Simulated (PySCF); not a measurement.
**[Tm(CN)3]−: one run**

[Tm(CN)3]− (singlet in the valence; each metal's 4f electrons, 13 of them, lie in its core potential, out of spins and levels). PySCF 2.14.0, RKS PBE0, Tm lcecp-0-TZVP with ECP59, C def2-TZVP, N def2-TZVP; non-relativistic Hamiltonian with scalar-relativistic core potentials where named; density fitting; no spin-orbit coupling. Purpose: basis and core treatment f-in-core-II/TZVP.

```python
mol = gto.M(atom='''
Tm    -0.00000    -0.00000     0.00000
C      2.55344    -0.00000    -0.00000
N      3.72241    -0.00000    -0.00000
C     -1.27672     2.21134     0.00000
N     -1.86121     3.22370     0.00000
C     -1.27672    -2.21134    -0.00000
N     -1.86121    -3.22370    -0.00000''',
    basis={'Tm': 'lcecp-0-TZVP', 'C': 'def2-TZVP', 'N': 'def2-TZVP'},
    ecp={'Tm': 'lcecp-0-TZVP'},
    charge=-1, spin=0)
mf = dft.RKS(mol, xc='PBE0')
mf.grids.atom_grid = (75, 302)  # f atoms: unpruned, at least (60, 302)
mf = mf.density_fit()  # fitting sets: Tm AutoAux, C def2-universal-JKFIT, N def2-universal-JKFIT
mf.conv_tol = 1e-08; mf.max_cycle = 55
mf.kernel(dm0)  # dm0: free metal ions and neutral atoms
mf.nuc_grad_method().kernel()
```

Run from Python with OMP_NUM_THREADS=2; the lines above give its settings. Where DIIS fails, smearing, a level shift and second-order steps follow.
It took 28 s on 2 threads of Arm Neoverse V1, with other jobs on the host.

The 4f levels lie in the core potential and are missing.

**Question.** What are the Mulliken charges and spins?

**Answer.** 
```tsv
atom	charge (e)	spin (e)
Tm1	1.207	0.000
C2	-0.571	0.000
N3	-0.165	0.000
C4	-0.571	0.000
N5	-0.165	0.000
C6	-0.571	0.000
N7	-0.165	0.000
```
The spin of the 4f electrons in the core isn't counted.

**Question.** What forces act on the atoms (eV/Å)?

**Answer.** 
```
Tm   0.00  0.00  0.00
C    0.85  0.00  0.00
N   -0.90  0.00  0.00
C   -0.43  0.74  0.00
N    0.45 -0.78  0.00
C   -0.43 -0.74  0.00
N    0.45  0.78  0.00
```
Forces carry noise of the integration grid, about 0.01 to 0.03 eV/Å.

The geometry was relaxed with PBE0 (Tm lcecp-0-SVP with ECP59, C def2-SVP, N def2-SVP).

An lcecp potential fixes the number of 4f electrons, so in runs with it no electron can move into or out of that shell.
